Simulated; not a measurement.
Results of a calculation; reference values are marked as such.
Species: Ne II. Configuration: [He] 2s2 2p3 3p2 (not the ground configuration).

Level of theory: scalar-relativistic Kohn-Sham, exchange-only B88, spin-unpolarised, spherical densities, point nucleus (a radial shooting solver on a logarithmic mesh with Libxc functionals).

Energy parts (eV):
total: -3404.896
kinetic: 3412.317
electron-nucleus: -7871.906
Hartree: 1341.165
exchange: -286.473

Orbitals (lengths in bohr, moments of r in powers of bohr):
| orbital | occ. | eigenvalue (eV) | <1/r> |
|---|---|---|---|
| 1s | 2 | -892.6697 | 9.635 |
| 2s | 2 | -81.7780 | 1.821 |
| 2p | 3 | -59.0536 | 1.719 |
| 3s | 0 | -13.0916 | 0.5025 |
| 3p | 2 | -8.9297 | 0.4297 |
| 3d | 0 | -4.0401 | 0.2906 |

The highest occupied level is 3p at -8.930 eV. The configuration is held as typed, so some empty levels lie below it. Summed over all electrons, <r^2> = 26.44 bohr^2, which gives a Langevin (diamagnetic) susceptibility term of -20.9 x 10^-6 cm^3/mol. The density falls to 0.001 e/bohr^3 at r = 4.53 bohr.

Run time: the run behind this took 0.05 s on one thread of Arm Neoverse V2. The host was shared, so the time is rough.
